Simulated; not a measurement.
```xyz
8

C    -0.1714    0.9425    2.0542
C    -0.3589    0.5819    0.9155
B    -0.5681    0.1336   -0.5031
P     0.3235   -1.3701   -1.1838
H    -0.0130    1.2655    3.0573
H    -1.4112    0.6433   -1.1783
H     1.6224   -1.2297   -0.6487
H     0.5768   -0.9670   -2.5132
```

Charge 0, multiplicity 1.

List the PBE/def2-TZVPP orbital energies in eV. (Estimate.)

The program gave: Occupied: -2076.10, -269.39, -268.97, -177.53, -171.49, -122.96, -122.92, -122.85, -18.75, -16.24, -14.03, -12.43, -10.36, -9.22, -8.78, -7.76, -7.02, -6.31. Lowest empty: -3.13, -0.55, -0.05, 0.10, 1.00, 1.33, 1.41, 1.55.
